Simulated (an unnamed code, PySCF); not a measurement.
Gas-phase reaction 2 R1 → P1 + P2, each structure at its B3LYP-D3(BJ)/def2-TZVP stationary point, reached from a drawn start (curvature not checked).
P1, I3Ti (SMILES [I][Ti]([I])[I]) (charge 0, multiplicity 2):
```xyz
4

Ti     0.000     0.000    -0.001
I      2.565    -0.010    -0.009
I     -1.274     2.226    -0.002
I     -1.291    -2.216     0.011
```
R1, I2Ti (SMILES [I][Ti][I]) (charge 0, multiplicity 3):
```json
[
 {"atom": "Ti", "x (Å)": "0.0000", "y (Å)": "0.0000", "z (Å)": "-0.0024"},
 {"atom": "I", "x (Å)": "2.6140", "y (Å)": "-0.0043", "z (Å)": "0.0120"},
 {"atom": "I", "x (Å)": "-2.6140", "y (Å)": "0.0043", "z (Å)": "-0.0096"}
]
```
P2, ITi (SMILES [Ti][I]) (charge 0, multiplicity 4):
```json
[
 {"atom": "Ti", "x (Å)": "-0.0095", "y (Å)": "-0.0191", "z (Å)": "-1.3208"},
 {"atom": "I", "x (Å)": "0.0095", "y (Å)": "0.0191", "z (Å)": "1.3208"}
]
```

P less R. No zero-point or thermal terms; open shells are unrestricted; no spin–orbit coupling. The spin states of the d-block species are the ones drawn and need not be the lowest.

Correlated levels freeze the cores. In cc and def2 sets filled d and f shells under p-block atoms count as core.

Programs: unnamed code (Gaussian basis) for Hartree–Fock, density functionals and correlated methods; PySCF for the D3/D4 terms. All values are computed, each at the level named. Elements past Kr take the def2 small-core potentials, without spin–orbit coupling.

PBE/def2-TZVPP gives 7.22 kcal/mol for the reaction energy.

How do the other levels lie against it? Give each less PBE: PBE-D3(BJ)/def2-TZVPP, r2SCAN/def2-TZVPP, PBE0/def2-TZVPP, wB97M-V/def2-TZVPP, B2PLYP/def2-TZVPP, MP2/def2-QZVPP, CCSD(T)/def2-TZVPP.

PBE-D3(BJ)/def2-TZVPP -1.51; r2SCAN/def2-TZVPP 2.77; PBE0/def2-TZVPP 9.56; wB97M-V/def2-TZVPP 13.99; B2PLYP/def2-TZVPP 10.21; MP2/def2-QZVPP 14.00; CCSD(T)/def2-TZVPP 15.04 kcal/mol. 6 of 7 lie above PBE; the widest gap is to CCSD(T)/def2-TZVPP.

The unnamed code is an electronic-structure program.
